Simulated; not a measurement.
Intended: F4Sb (SMILES [F][Sb+]([F])([F])[F]), charge +1, singlet, geometry from GFN2-xTB (core potentials on Sb), HF/def2-SV(P) run with an electronic-structure code.

The program was given this input:
Input:
```yaml
crystal:
  periodic: [false, false, false]
  atoms:
    - {symbol: Sb, position_ang: [0.00000000, 0.00000000, 0.00000000]}
    - {symbol: F, position_ang: [1.78716823, -0.30357238, -0.62788667]}
    - {symbol: F, position_ang: [-0.08155754, 0.81022628, 1.73702329]}
    - {symbol: F, position_ang: [-0.73508024, 1.12801739, -1.36660234]}
    - {symbol: F, position_ang: [-0.97053045, -1.63467128, 0.25746573]}
basis:
  gaussian:
  orbitals: def2-SV_P_.json
hamiltonian:
  xc: hf
total_charge: 1
```
The basis file holds def2-SV(P) in the JSON format of the Basis Set Exchange.

What the program printed (banner, timings and long lists left out):

```
Error: YAML parse error: error: line 10 column 11: `gaussian:` is empty; name the basis at `orbitals`, or remove the key
  --> <input>:10:11
   |
 8 |     - {symbol: F, position_ang: [-0.97053045, -1.63467128, 0.25746573]}
 9 | basis:
10 |   gaussian:
   |           ^ `gaussian:` is empty; name the basis at `orbitals`, or remove the key
11 |   orbitals: def2-SV_P_.json
12 | hamiltonian:
   |
```

Problem. Diagnose this run.

Solution. The block under gaussian lost its indent. The program stops before any SCF cycle: `Error: YAML parse error: error: line 10 column 11: 'gaussian:' is empty; name the basis at 'orbitals', or remove the key`. Mend: indent orbitals under gaussian.
Input:
```diff
   gaussian:
-  orbitals: def2-SV_P_.json
+    orbitals: def2-SV_P_.json
 hamiltonian:
```
The mended run converges to -636.28745 Eh.
